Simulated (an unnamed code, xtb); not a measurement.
# Ranking isomers of CH4AlF2Si

6 gas-phase structures of CH4AlF2Si, found in a search over its isomers (lower ones may exist). Each was relaxed with GFN2-xTB; where two conformers were screened, the lower at r2SCAN-D4/def2-SVP is listed:

A. `[F][Al]([F])[CH2][SiH2]`, a doublet
B. a doublet given by its coordinates
C. `[CH3][Al]([F])[SiH]F`, a doublet
D. `[CH2][SiH2][Al]([F])[F]`, a doublet
E. `C[SiH][Al]([F])[F]`, a doublet
F. `C[Si](F)[AlH][F]`, a doublet

B (Å):

```xyz
9

C     0.1730    1.1380    0.9615
Al    1.9395    1.0667   -0.0249
F     3.3753    1.0835    0.7982
F     2.0243    0.4803   -1.5696
Si    0.3391    2.9541    0.3968
H     0.1794    1.0227    2.0400
H    -0.6785    0.6305    0.5215
H     0.5138    3.9710    1.4412
H    -0.6477    3.4525   -0.5696
```

Close contacts (Å): C1–Al2 2.02, C1–Si5 1.91, Al2–F3 1.66, Al2–F4 1.65, Al2–Si5 2.51, C1–H6 1.08, C1–H7 1.08, Si5–H8 1.47, Si5–H9 1.47.

Question: Estimate their order in r2SCAN-D4/def2-SVP energy at these geometries, lowest first.

Answer: Calculated order at r2SCAN-D4/def2-SVP: E (0.0), A (5.0), B (8.5), D (15.6), C (22.1), F (24.1) kcal/mol.

Energies above the lowest of each column, in kcal/mol; the last columns are at PBE0-D3(BJ)/def2-SVP geometries and were run for some of them only (a dash: not run or not comparable):

| structure | GFN2-xTB | HF/STO-3G | r2SCAN-D4/def2-SVP | PBE0-D3(BJ)/def2-SVP | CCSD(T)/def2-SVP + ΔMP2/def2-TZVPP |
| --- | --- | --- | --- | --- | --- |
| E | 0.0 | 0.0 | 0.0 | 0.0 | 0.0 |
| A | 17.3 | 8.7 | 5.0 | 4.9 | 3.3 |
| B | 10.3 | 25.5 | 8.5 | relaxes to A | – |
| D | 23.5 | 7.9 | 15.6 | 19.4 | – |
| C | 19.1 | 19.4 | 22.1 | – | – |
| F | 13.5 | 20.7 | 24.1 | – | – |

Every level run on E puts it lowest or level with the lowest. Some further structures that were screened fall inside this span and aren't listed. Flexible structures stand in one conformer each, not always the lowest. Frequencies (PBE0-D3(BJ)/def2-SVP) were run for A, E alone. Open shells are spin-unrestricted. ΔMP2 is the change of the MP2 energy from the smaller to the larger basis.

Over these structures GFN2-xTB departs from r2SCAN-D4/def2-SVP by 5.9 kcal/mol on average once a common shift is removed. The r2SCAN-D4/def2-SVP energy: about 2.9 s on a shared host (unnamed code).

Hardware used for the timed runs behind this: 2 threads of Intel Xeon Platinum 8259CL (Skylake/Cascade Lake). The machines were shared with other jobs. The unnamed code was a development build.
